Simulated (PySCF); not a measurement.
**Substituent effects on heavy-element NMR**

GIAO PBE0/pcSseg-1 with x2c-TZVPall-2c (s decontracted) on the heavy atoms, X2C, PBE0-D3(BJ)/def2-SVP geometries, gas phase, PySCF. M is the heaviest atom of each compound, L the lightest kind of atom bonded to it; the spin change is spin–orbit less spin-free X2C; one conformer each, equivalent atoms averaged; a dash stands where the basis or a missing run makes a value unusable.

Known, with spin–orbit coupling:
| compound | M | σ(M), ppm | L | σ(L), ppm | spin change at L, ppm | size of Vzz(M), au | ρ(M) less the first compound's, bohr⁻³ |
| --- | --- | --- | --- | --- | --- | --- | --- |
| Hf(C5H4BH2)Cl3 | Hf | 7706 | C | 52.1 | -1.1 | 1.40 | – |
| Hf(C5H4Cl)Cl3 | Hf | 7697 | C | 59.2 | +2.8 | 1.35 | -0.2 |

Problem. Fill in the table for: Hf(C5H4F)Cl3; Hf(C5H4NH2)Cl3; Hf(C5H4OH)Cl3; Hf(eta5-pyrrolyl)Cl3; Hf(boratabenzene)Cl3.

Solution. 
```csv
compound,M,"σ(M), ppm",L,"σ(L), ppm","spin change at L, ppm","size of Vzz(M), au","ρ(M) less the first compound's, bohr⁻³"
Hf(C5H4F)Cl3,Hf,7686,C,26.7,0.0,1.36,-0.2
Hf(C5H4NH2)Cl3,Hf,7678,C,42.6,-0.3,0.96,-0.8
Hf(C5H4OH)Cl3,Hf,7670,C,32.5,+0.3,1.25,-0.7
Hf(eta5-pyrrolyl)Cl3,Hf,7700,C,46.7,-0.5,1.17,0.0
Hf(boratabenzene)Cl3,Hf,7552,B,66.7,+0.1,1.33,+0.6
```

Run times: 14 timed runs behind this (inputs of 13 to 16 atoms) needed 3.4 to 41 min of wall time each (median 12 min), on one thread of various Arm Neoverse and Intel Xeon processors. The hosts were shared with other jobs, which can slow a run.
